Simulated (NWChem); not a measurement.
|  | SMILES | formula | geometry optimised at |
|---|---|---|---|
| A | [AsH2][SnH3] | SnAsH5 | PBE0/def2-SVP |
| B | C=COB(N)F | C2H5BFNO | PBE0/def2-SVP |
| C | [OH][PbH] | PbH2O, singlet | PBE-D3(BJ)/def2-SVP |
| D | [NH3]->[Au][S]C | CH6AuNS | PBE0/def2-SVP |

Rank by dipole moment, lowest first, as NWChem gives it at SCAN/def2-SVP; def2 core potentials past Kr. Flexible species stand in one conformer each, which need not be the lowest.

A (0.45 D), C (1.62 D), B (3.17 D), D (7.21 D)
